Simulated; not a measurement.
Total energies of SiMe2(OiPr)2 (C8H20O2Si) from the program at PBE-D4/def2-TZVP, gas phase (1 Eh = 27.2114 eV = 2625.5 kJ/mol). The reference geometry is relaxed at r2SCAN-D4/def2-SVP.

```tsv
state	geometry	energy (Eh)
charge 0 singlet	reference	-756.40632
charge 1 doublet	reference	-756.09530
charge 1 doublet	relaxed at r2SCAN-D4/def2-SVP	-756.10084
free Si atom (triplet)	–	-289.22285
free C atom (triplet)	–	-37.79597
free H atom (doublet)	–	-0.49962
free O atom (triplet)	–	-75.00967
```

Single mean-field runs in def2-TZVP are fitted with def2-universal-jkfit.

Problem. Work out the vertical ionisation energy to the doublet.

Solution. E(charge 1 doublet) − E(charge 0 singlet) = -756.09530 − (-756.40632) = 0.31102 Eh = 8.46 eV. For comparison, −ε of the highest occupied level is 5.98 eV at this level, 2.48 eV less.

Problem. How much does the charge 1 doublet relax, and what is the adiabatic ionisation energy?

Solution. Relaxation: -756.09530 − (-756.10084) = 0.00554 Eh = 0.15 eV. Adiabatic ionisation energy: 0.30548 Eh = 8.31 eV, without zero-point energy. 

Problem. What is the binding energy per atom against free atoms?

Solution. Atoms: 1 × (-289.22285) + 8 × (-37.79597) + 20 × (-0.49962) + 2 × (-75.00967) = -751.60235 Eh. Binding: -751.60235 − (-756.40632) = 4.80397 Eh = 130.72 eV, or 4.22 eV for each of 31 atoms (no zero-point energy, no counterpoise term).

Time and hardware: 3 timed runs behind this (PBE-D4/def2-TZVP single point; inputs of 31 atoms) took 6 to 9.5 s of wall time each, on one NVIDIA H100 GPU, with 2 threads of AMD EPYC 7R13. Launch command: `dft run in.yaml --threads 2 --pin off --events-out ev --progress --plain --max-ram 32768MiB --backend cuda --devices 0, --max-vram 18GiB`. The hosts and some GPUs were shared, so the times are rough. The program was a development build.
